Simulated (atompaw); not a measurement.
Logarithmic derivatives: La, PAW (atompaw)

* Element: La (Z = 57)
* Generator: atompaw 4.2.0.5
* Type: PAW
* Functional: PBE
* Relativity: scalar-relativistic
* Frozen core: [Kr] 4d10
* Valence charge: 11
* Reference configuration: 4f0 5s2 5p6 5d1.5 6s1.5 6p0
* Partial waves: 5s (bound): rc 1.90 bohr; 6s (bound): rc 3.00 bohr; 5p (bound): rc 2.45 bohr; 6p (bound, empty): rc 3.00 bohr; 5d (bound): rc 3.00 bohr; 5d channel at 2.3 Ry: rc 3.00 bohr; 4f (bound, empty): rc 1.75 bohr; 4f channel at 1.35 Ry: rc 1.75 bohr
* Local potential: vpsmatchnc scheme with l = 4 at -0.5 Ry, radius 2.25 bohr
* Core correction: smooth core density matched at 2.45 bohr
* Augmentation charge: besselshape compensation charge, radius 2.90 bohr; PAW radius 3.00 bohr; waves and projectors: custom polynom gramschmidtortho

The phase is arctan(r·u′/u) with u = r·R(r), unwrapped; energies in Ry, scanned from -5 to 5 Ry. A pole is an energy at which the radial function vanishes at the test radius. The pseudo phase is shifted by a multiple of π to meet the all-electron one at the reference energy, and phase errors are pseudo minus all-electron; the curves can meet again beyond the range given. Levels narrower than the energy grid can be missing from the lists of poles.

```
channel  radius (bohr)  reference energy (Ry)  poles, all-electron       poles, pseudo  unbroken range about the reference energy with phases within 0.05 rad  phase error 1 Ry above the reference energy (rad)
      s           3.00                  -0.25          -2.69, 2.99  -2.70, -1.25, 2.91                                                            -1.2 to 4.6                                             +0.006
      p           3.00                  -0.09          -1.34, 4.21         -1.34, 1.71                                                              below 0.7                                             -0.141
      d           3.00                  -0.19                 0.70                0.70                                                        the whole range                                             -0.000
      f           3.00                  -0.26          -0.19, 3.31         -0.19, 3.32                                                        the whole range                                             +0.000
```

Note: ghost state, extra bound levels that the all-electron valence spectrum of the same l lacks: s at -17.4 eV. A true bound ghost makes a file unfit for plane-wave use.

Phases in the s channel:

```
E (Ry)  all-electron  pseudo
 -5.00         1.399   4.539
 -4.52         1.384   4.525
 -4.04         1.363   4.504
 -3.56         1.325   4.465
 -3.08         1.159   4.297
 -2.60        -1.646   1.494
 -2.12        -1.762   1.377
 -1.64        -1.821   1.315
 -1.16        -1.890  -1.878
 -0.68        -2.003  -2.002
 -0.20        -2.250  -2.250
  0.28        -3.001  -2.997
  0.76        -4.040  -4.034
  1.24        -4.410  -4.408
  1.72        -4.555  -4.556
  2.20        -4.634  -4.636
  2.68        -4.686  -4.691
  3.16        -4.726  -4.735
  3.64        -4.761  -4.776
  4.12        -4.796  -4.823
  4.60        -4.835  -4.888
```

The atompaw run behind this took 10 s of wall time on one thread (processor not recorded).
